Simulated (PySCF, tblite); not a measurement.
Parent: `[CH2:1]=[CH:2][C:3]1=[C:4]([CH3:5])[P:6]1[CH:7]([CH3:8])[CH3:9]` with C1–C2–C3–C4 178°, C4–P6–C7–C8 -35°, C8H13P.

The geometries are computed with GFN2-xTB (gas phase). One conformer each, not checked by frequencies here.

```csv
coordinate of the parent,value
C1=C2,1.330 Å
C2–C3,1.423 Å
C3=C4,1.322 Å
C4–C5,1.470 Å
C4–P6,1.837 Å
P6–C7,1.905 Å
C7–C8,1.521 Å
C7–C9,1.527 Å
C3–P6,1.842 Å
C1–C2–C3,123.0°
C2–C3–C4,147.1°
C2–C3–P6,144.1°
C4–C3–P6,68.7°
C3–C4–C5,145.8°
C3–C4–P6,69.2°
C5–C4–P6,145.0°
C4–P6–C7,102.3°
C3–P6–C4,42.1°
C3–P6–C7,103.1°
P6–C7–C8,114.6°
P6–C7–C9,108.3°
C8–C7–C9,111.5°
```

Question: How does the shared frame change in `[CH2:1]=[CH:2][C:3]1=[C:4]([CH3:5])[P:6]1[N:7]([CH3:8])[CH2:9][CH3:10]` with C1–C2–C3–C4 179°, C4–P6–N7–C8 84°, P6–N7–C9–C10 -82°, C8H14NP? Atoms pair as C1 = C1, C2 = C2, C3 = C3, C4 = C4, C5 = C5, P6 = P6 (parent first).

Answer: 
```
  parent  relative  value in the relative  change
   C1=C2     C1=C2                1.329 Å  -0.001
   C2–C3     C2–C3                1.427 Å  +0.004
   C3=C4     C3=C4                1.325 Å  +0.003
   C4–C5     C4–C5                1.470 Å   0.000
   C4–P6     C4–P6                1.844 Å  +0.007
   C3–P6     C3–P6                1.828 Å  -0.014
C1–C2–C3  C1–C2–C3                 123.5°    +0.5
C2–C3–C4  C2–C3–C4                 145.8°    -1.3
C2–C3–P6  C2–C3–P6                 144.6°    +0.5
C4–C3–P6  C4–C3–P6                  69.5°    +0.8
C3–C4–C5  C3–C4–C5                 144.8°    -1.0
C3–C4–P6  C3–C4–P6                  68.2°    -1.0
C5–C4–P6  C5–C4–P6                 146.9°    +1.9
C3–P6–C4  C3–P6–C4                  42.3°    +0.2
```

Of the parent's bonds, C3–P6 changes most (-0.014 Å). Bonds of the relative outside the shared frame: P6–N7 1.742, N7–C8 1.446, N7–C9 1.450, C9–C10 1.528 Å. Point group C1 → C1.

Question: How does the shared frame change in `[CH2:1]=[CH:2][C:3]1=[C:4]([CH3:5])[P:6]1[CH2:7][PH2:8]` with C1–C2–C3–C4 -175°, C4–P6–C7–P8 -124°, P6–C7–P8–H -36° and 56°, C6H10P2? Atoms pair as C1 = C1, C2 = C2, C3 = C3, C4 = C4, C5 = C5, P6 = P6, C7 = C7 (parent first).

Answer: 
| parent | relative | value in the relative | change |
| --- | --- | --- | --- |
| C1=C2 | C1=C2 | 1.330 Å | 0.000 |
| C2–C3 | C2–C3 | 1.425 Å | +0.002 |
| C3=C4 | C3=C4 | 1.321 Å | -0.001 |
| C4–C5 | C4–C5 | 1.468 Å | -0.002 |
| C4–P6 | C4–P6 | 1.837 Å | 0.000 |
| P6–C7 | P6–C7 | 1.891 Å | -0.014 |
| C3–P6 | C3–P6 | 1.840 Å | -0.002 |
| C1–C2–C3 | C1–C2–C3 | 123.2° | +0.2 |
| C2–C3–C4 | C2–C3–C4 | 146.8° | -0.3 |
| C2–C3–P6 | C2–C3–P6 | 144.3° | +0.2 |
| C4–C3–P6 | C4–C3–P6 | 68.8° | +0.1 |
| C3–C4–C5 | C3–C4–C5 | 146.9° | +1.1 |
| C3–C4–P6 | C3–C4–P6 | 69.1° | -0.1 |
| C5–C4–P6 | C5–C4–P6 | 144.0° | -1.0 |
| C4–P6–C7 | C4–P6–C7 | 100.2° | -2.1 |
| C3–P6–C4 | C3–P6–C4 | 42.1° | 0.0 |
| C3–P6–C7 | C3–P6–C7 | 101.4° | -1.7 |

Of the parent's bonds, P6–C7 changes most (-0.014 Å). Bonds of the relative outside the shared frame: C7–P8 1.859 Å. Point group C1 → C1.

Question: How does the shared frame change in `[CH2:1]=[CH:2][C:3]1=[C:4]([CH3:5])[P:6]1[CH2:7][SiH3:8]` with C1–C2–C3–C4 176°, C4–P6–C7–Si8 77°, C6H11PSi? Atoms pair as C1 = C1, C2 = C2, C3 = C3, C4 = C4, C5 = C5, P6 = P6, C7 = C7 (parent first).

Answer: 
```csv
parent,relative,value in the relative,change
C1=C2,C1=C2,1.330 Å,0.000
C2–C3,C2–C3,1.423 Å,0.000
C3=C4,C3=C4,1.321 Å,-0.001
C4–C5,C4–C5,1.469 Å,-0.001
C4–P6,C4–P6,1.837 Å,0.000
P6–C7,P6–C7,1.878 Å,-0.027
C3–P6,C3–P6,1.843 Å,+0.001
C1–C2–C3,C1–C2–C3,122.9°,-0.1
C2–C3–C4,C2–C3–C4,147.3°,+0.2
C2–C3–P6,C2–C3–P6,144.0°,-0.1
C4–C3–P6,C4–C3–P6,68.7°,0.0
C3–C4–C5,C3–C4–C5,146.1°,+0.3
C3–C4–P6,C3–C4–P6,69.2°,0.0
C5–C4–P6,C5–C4–P6,144.7°,-0.3
C4–P6–C7,C4–P6–C7,101.6°,-0.7
C3–P6–C4,C3–P6–C4,42.1°,0.0
C3–P6–C7,C3–P6–C7,101.7°,-1.4
```

Of the parent's bonds, P6–C7 changes most (-0.027 Å). Bonds of the relative outside the shared frame: C7–Si8 1.902 Å. Point group C1 → C1.

Run times: 3 of the runs behind this (inputs of 18 to 24 atoms) took 1.1 to 98 s of wall time each, on one thread of Arm Neoverse N1 or Arm Neoverse V1 (where recorded). Some hosts were shared, so the times are rough.
